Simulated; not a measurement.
`[CH3][W]([NH2])(=[O])=[S]` + NH₃ → `[NH2][W]([NH2])(=[O])=[S]` + CH₄ at 298.15 K and 1 bar (ligand exchange at a W–C bond).

Computed with an electronic-structure code on PBE0-D4/def2-TZVP structures; ΔE is electronic, products minus reactants. CBS: MP2 limit from def2 TZ/QZ plus the TZ coupled-cluster correction, frozen cores. This one scheme is used for every species. def2 core potentials past Kr. For W outer-core shells are correlated without core-valence functions, which leaves a few kJ/mol of doubt a bond. Each species was taken in one conformer, which may not be the lowest.

```tsv
species	CCSD(T)/CBS energy (Eh)	H − E (kJ/mol)	S (J/(mol·K))
`[CH3][W]([NH2])(=[O])=[S]`	-635.80701	197.0	365.8
NH₃	-56.50880	100.5	192.4
`[NH2][W]([NH2])(=[O])=[S]`	-651.88184	169.0	365.0
CH₄	-40.46206	127.4	186.2
```

H − E and S are ideal-gas, rigid-rotor, harmonic terms from PBE0-D4/def2-TZVP, for one conformer and one mirror image of each species. 1 Eh = 2625.50 kJ/mol, R = 8.31446 J/(mol·K).

Question: By hand: ΔE, ΔH, ΔS and ΔG.

Answer: ΔE = (-651.88184) + (-40.46206) − (-635.80701) − (-56.50880) = -0.02809 Eh = -73.8 kJ/mol. Δ(H − E) = 169.0 + 127.4 − 197.0 − 100.5 = -1.1, so ΔH = -74.9 kJ/mol. ΔS = 365.0 + 186.2 − 365.8 − 192.4 = -7.0 J/(mol·K). ΔG = -74.9 − 298.15 × (-7.0)/1000 = -72.8 kJ/mol.

Question: By hand: the equilibrium constant, and the temperature at which ΔG would vanish if ΔH and ΔS stayed fixed.

Answer: log₁₀ K = −ΔG/(RT ln 10) = 12.8. ΔG = 0 at ΔH/ΔS = 10700 K, far beyond where these terms or the molecules hold.

The number of gas molecules stays the same, so ΔS is small and ΔH decides. A doubt of 5 kJ/mol in ΔE shifts log₁₀ K by 0.9 here. Other conformers and mirror images would add mixing entropy, several J/(mol·K) or more a flexible species. These are equilibria of isolated gas molecules and say nothing of rates. Largest T1 diagnostic: 0.022 (customary marks: 0.02 for closed shells, 0.045 for open ones).

Wall times of runs on species here (4 to 10 atoms): PBE0-D4/def2-TZVP relaxation (4 runs), 0.85 to 27 s each; PBE0-D4/def2-TZVP vibrational analysis (4 runs), 1.7 s to 2.4 min each. They ran on 2 to 4 threads of AMD EPYC 7R13 or Arm Neoverse V2 (where recorded). Some hosts were shared, so the times are rough. The program was a development build.
